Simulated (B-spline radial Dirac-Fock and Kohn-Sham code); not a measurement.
How the binding energies of Db⁶¹⁺ add up

System: the Db⁶¹⁺ ion in the configuration [Kr] 4d8 (predicted ground configuration); nuclear rms radius 5.9599 fm (A = 268).

Method: Dirac-Fock ΔSCF + Breit + QED. Computed with a radial atomic solver. No correlation. Energies are counted from the vacuum level. Subshells whose hole state is unreliable or did not converge are left out.

All terms are in eV, carry their sign (relaxation lowers the binding energy) and add up to the binding energy; ⟨r⟩ is the mean radius of the orbital in the initial state.

```tsv
subshell	−ε (Koopmans)	relaxation	Breit	QED	binding energy	⟨r⟩ (bohr)
K (1s)	165496.7	-81.39	-773.80	-414.41	164227.1	0.011
L1 (2s)	35592.0	-34.10	-105.91	-75.32	35376.6	0.045
L2 (2p1/2)	34587.9	-40.96	-174.48	-11.82	34360.6	0.036
L3 (2p3/2)	27006.8	-31.81	-82.82	-11.02	26881.1	0.048
M1 (3s)	11910.9	-10.01	-23.87	-17.81	11859.2	0.118
M2 (3p1/2)	11454.6	-11.45	-38.57	-3.38	11401.2	0.110
M3 (3p3/2)	9594.2	-8.53	-17.84	-3.32	9564.5	0.131
N1 (4s)	5408.1	-1.76	-7.74	-5.73	5392.9	0.242
N2 (4p1/2)	5192.9	-1.97	-12.14	-1.04	5177.8	0.237
N3 (4p3/2)	4584.1	-1.43	-5.45	-1.11	4576.1	0.268
N4,5 (4d)	4198.7	-1.57	-3.89	0.13	4193.3	0.264
```

For the deepest level, K (1s), the Breit terms make up -0.471 % of the binding energy, QED -0.252 % and orbital relaxation -0.050 %.

Spin-orbit splittings: 2p 7479.5 eV, 3p 1836.6 eV, 4p 601.6 eV.

Going to the tabulated ground configuration of the next ion removes an electron from N4,5 (4d), computed at 4193.3 eV. NIST lists 4145 ± 12 eV as the ionisation energy of this species (theoretical), -48.35 eV from the computed value. Where a p, d or f shell is open in either ion the computed value averages over both j values and all terms, while the table refers to the lowest levels; that difference holds spin-orbit splitting (largest in heavy or highly charged ions), term energies where several electrons share open shells, and correlation, and it can reach 10 % or more.
